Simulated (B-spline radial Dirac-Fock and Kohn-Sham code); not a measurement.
# Core-hole lifetimes of Fm⁴⁺

System: the Fm⁴⁺ ion, configuration [Rn] 5f10.

Input of the calculation (task.json; shells as n, l, electrons):

```json
{"items": [{
  "Z": 100,
  "q": 4,
  "cfg": [[1, 0, 2], [2, 0, 2], [2, 1, 6], [3, 0, 2], [3, 1, 6], [3, 2, 10], [4, 0, 2], [4, 1, 6], [4, 2, 10], [4, 3, 14], [5, 0, 2], [5, 1, 6], [5, 2, 10], [5, 3, 10], [6, 0, 2], [6, 1, 6]],
  "A": 257,
  "rrms": 5.8852,
  "do": ["binding", "quiet", "decay"],
  "holes": ["K", "L1", "L2", "L3", "M1", "M2", "M3", "M4", "M5", "N1", "N2", "N3", "N4", "N5", "N6", "N7"]
}]}
```

Launch: `python xray_run.py task.json out`

Calculated with a B-spline atomic structure program, using one-electron (LDA, Dirac) transition rates at Dirac-Fock energies.

Partial widths are in eV. Coster-Kronig decay leaves a hole in the same principal shell; its rates are the weakest part of the model, often 1.5 to 2.5 times too large and more for N holes. Holes without an open Auger channel, or with an unreliable SCF state, are not listed.

| hole | radiative | Auger | Coster-Kronig | total | fluorescence yield | lifetime (fs) |
| --- | --- | --- | --- | --- | --- | --- |
| K (1s) | 127 | 2.42 | 0 | 129 | ? | ? |
| L1 (2s) | 3.80 | 2.37 | 11.3 | 17.5 | 0.217 | 0.0376 |
| L2 (2p1/2) | 6.43 | 3.16 | 2.67 | 12.3 | 0.524 | 0.0537 |
| L3 (2p3/2) | 5.28 | 5.05 | 0 | 10.3 | 0.511 | 0.0637 |
| M1 (3s) | 0.197 | 1.86 | 18.1 | 20.1 | 0.00978 | 0.0327 |
| M2 (3p1/2) | 0.205 | 1.95 | 13.8 | 15.9 | 0.0129 | 0.0413 |
| M3 (3p3/2) | 0.232 | 2.93 | 8.87 | 12.0 | 0.0193 | 0.0547 |
| M4 (3d3/2) | 0.318 | 4.05 | 0.448 | 4.82 | 0.0661 | 0.137 |
| M5 (3d5/2) | 0.291 | 4.37 | 0 | 4.67 | 0.0623 | 0.141 |
| N1 (4s) | 0.0136 | 0.605 | 11.9 | 12.5 | 0.00109 | 0.0526 |
| N2 (4p1/2) | 0.0160 | 0.651 | 10.8 | 11.5 | 0.00139 | 0.0572 |
| N3 (4p3/2) | 0.0108 | 0.757 | 8.72 | 9.48 | 0.00114 | 0.0694 |
| N4 (4d3/2) | 0.00751 | 0.893 | 5.27 | 6.17 | 0.00122 | 0.107 |
| N5 (4d5/2) | 0.00580 | 1.02 | 4.88 | 5.91 | 0.000982 | 0.111 |
| N6 (4f5/2) | 0.000264 | 0.739 | 0 | 0.739 | 0.000357 | 0.890 |
| N7 (4f7/2) | 0.000233 | 0.836 | 0 | 0.836 | 0.000279 | 0.787 |

Q: What are the fluorescence yield and the lifetime of the K (1s) hole?

A: The yield is the radiative width over the total, 0.981, and the lifetime is ħ/Γ = 0.00510 fs.
